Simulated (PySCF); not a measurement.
## Ce(III) with different ligands

Computed with PySCF 2.14.0, PBE0, def2-SVP on the ligands, density fitting, scalar-relativistic core potentials, no spin-orbit coupling, vacuum. The metal has lcecp-1-SVP with ECP47. Each complex is relaxed within the symmetry of a template of the same shape. Distances are means of the shortest metal–ligand contacts, charges and spins Mulliken's; removal energies are rigid, with the ligand's formal charge and no counterpoise, so too large; for an anion taken off a cation in vacuum most of it is the attraction of opposite charges, and multiply charged cations can part far more cheaply with an electron moved from ligand to metal. lcecp potentials hold a fixed number of 4f electrons in the core, out of states, spins and gaps. Ligands: MeCN acetonitrile.

```
    complex  point group  M–first ligand (Å)  charge on M (e)  removal of one first-named ligand (eV)  strongest infrared band, degenerate modes summed (cm⁻¹)  unstable modes (below −25 cm⁻¹)
[Ce(H2O)]3+          C2v               2.306             2.61                                    4.57                                                     3447                                0
[Ce(NH3)]3+          C3v               2.454             2.53                                    5.09                                                        –                                0
```

Task: Order these by the energy to remove one first-named ligand, lowest first.
A. [Ce(H2CO)]3+
B. [Ce(HCN)]3+
C. [Ce(MeCN)]3+
D. [Ce(CO)]3+
E. [Ce(PH3)]3+

Result: D (2.44), E (4.94), B (5.07), A (5.66), C (6.73).

Task: What else do they give?

Result: 
| complex | point group | M–first ligand (Å) | charge on M (e) | removal of one first-named ligand (eV) | strongest infrared band, degenerate modes summed (cm⁻¹) | unstable modes (below −25 cm⁻¹) |
| --- | --- | --- | --- | --- | --- | --- |
| [Ce(CO)]3+ | C∞v | 2.718 | 2.70 | 2.44 | 243 | 0 |
| [Ce(HCN)]3+ | C∞v | 2.345 | 2.57 | 5.07 | 2153 | 0 |
| [Ce(PH3)]3+ | C3v | 3.040 | 2.36 | 4.94 | – | 0 |
| [Ce(MeCN)]3+ | C3v | 2.254 | 2.42 | 6.73 | – | 0 |
| [Ce(H2CO)]3+ | C2v | 2.193 | 2.51 | 5.66 | 1571 | 0 |

One start shape was tried for each, so a minimum needn't be the lowest isomer.

Run times: 25 of the runs behind this (PySCF; inputs of 3 to 7 atoms) took 0.1 to 36 s of wall time each (median 5.8 s), on 2 threads of various Arm Neoverse and Intel Xeon processors. The hosts were shared with other jobs.
